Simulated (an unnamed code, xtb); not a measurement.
One start relaxed at several levels (xtb for GFN2-xTB, else the unnamed code in def2-TZVP; the unnamed code runs restricted): C2H6Si3, drawn as [SiH2]=[SiH][C@@H]1C=[SiH]1.

```xyz
11

Si    -0.0612     1.0706    -1.8894
Si    -1.0993    -1.1188     1.0983
C      0.5354    -1.5787     0.5191
C      0.3290    -0.2694     1.2243
Si     0.4359     1.2068     0.0763
H      0.0483     2.2507    -2.7595
H     -0.5311    -0.2103    -2.4375
H     -2.5394    -1.3367     1.2977
H      1.1924    -2.2859     0.0252
H      0.7750    -0.2194     2.2386
H      0.9152     2.4912     0.6070
```
Charge 0, spin multiplicity 1.

Bonds are judged by distance (1.2 times the sum of covalent radii, 1.32 for bridging hydrogen, 1.5 where pieces are held stiffly; atoms across a flat four-ring of two O, N, S or halogen bridges, and doubly bridged s-block atoms, are not joined).

```csv
level,first stationary point,lowering from it (kcal/mol),final structure,point group,C–C bonds (Å),C–Si bonds (Å),Si–Si bonds (Å),lowest mode (cm⁻¹),"rough cost (core-s, shared machine)"
GFN2-xTB,minimum,0.0,same bonds,C1,1.592,1.779 to 1.897,2.207,46,-
PBE,minimum,0.0,"lost Si–C (bonds: 1 C–C, 2 C–H, 2 C–Si, 4 H–Si, 1 Si–Si)",C1,1.366,1.846 to 1.880,2.179,53,500
PBE0,minimum,0.0,"lost Si–C (bonds: 1 C–C, 2 C–H, 2 C–Si, 4 H–Si, 1 Si–Si)",C1,(withheld),(withheld),(withheld),26,900
```

**Question.** Estimate the withheld PBE0 entries.

**Answer.** 
- PBE0, C–C bonds (Å): 1.353
- PBE0, C–Si bonds (Å): 1.841 to 1.871
- PBE0, Si–Si bonds (Å): 2.146

GFN2-xTB: Another start of this set ends 54.3 kcal/mol lower at this level ([SiH2]=[Si]1C=C[SiH2]1; C1).
PBE: Another start of this set ends 49.2 kcal/mol lower at this level ([CH]1[SiH2][Si]2C[Si@@H]12; C1).
PBE0: Another start of this set ends 52.2 kcal/mol lower at this level (bonds 3 C–H, 4 C–Si, 3 H–Si, 2 Si–Si; C1).
